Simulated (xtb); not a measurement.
Input for xtb:
```
$ xtb mol.xyz --gfn 1 --chrg -1 --json

# file mol.xyz
5

O     -0.30337657     1.37094129     0.14916757
S     -0.22682072    -0.02602722    -0.35122204
O     -0.98528832    -0.96344190     0.49967529
O      1.51716200    -0.40113072    -0.00777511
H      1.80115449     0.36548603     0.49101065
```

### Question
What does this run give for the total energy, partial charges in atom order, HOMO-LUMO gap?

### Answer

* **total energy**: -504.3634 eV
* **partial charges in atom order**: O1 -0.57, S2 0.46, O3 -0.55, O4 -0.64, H5 0.30
* **HOMO-LUMO gap**: 5.89 eV
